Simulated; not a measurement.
Results of a calculation; reference values are marked as such.
All-electron atom: Lr71+ in [Ar] 3d10 4s2 4p2 (the NIST ground configuration).

Level of theory: non-relativistic Kohn-Sham, LDA (Slater exchange, Perdew-Wang correlation), spin-unpolarised, spherical densities, point nucleus; relativity is left out, which matters for an element this heavy (a radial shooting solver on a logarithmic mesh with Libxc functionals).

Energy parts (hartree):
total: -28901.4758
kinetic: 28898.0729
electron-nucleus: -61785.4988
Hartree: 4306.6404
exchange-correlation: -320.6903

Orbitals (lengths in bohr, moments of r in powers of bohr; r(max) is where P^2 peaks):
orbital,occ.,eigenvalue (hartree),r(max)
1s,2,-4838.343,0.009749
2s,2,-998.2223,0.05252
2p,6,-975.3457,0.04057
3s,2,-376.6146,0.1393
3p,6,-365.7631,0.1300
3d,10,-346.0168,0.1005
4s,2,-194.3439,0.2798
4p,2,-189.3649,0.2735
4d,0,-180.7119,0.2554
5s,0,-118.5269,0.4743

The highest occupied level is 4p at -5152.9 eV. The density falls to 0.001 e/bohr^3 at r = 0.70 bohr. For comparison, the ionisation energy in NIST's Atomic Spectra Database is 5920 eV (theoretical). In exact Kohn-Sham theory the highest level is minus the ionisation energy, but local and semilocal functionals leave it too shallow, through self-interaction and a potential that decays too fast; potentials with the right tail come closer. Summed over all electrons, <r^2> = 0.7198 bohr^2, which gives a Langevin (diamagnetic) susceptibility term of -0.57 x 10^-6 cm^3/mol. The electron density at the nucleus is 7.925e+05 e/bohr^3.

Beside tabulated values, note that spin-unpolarised runs miss the spin-polarisation part of the exchange energy of open shells.

The run behind this took 0.07 s of wall time on one thread (processor not recorded).
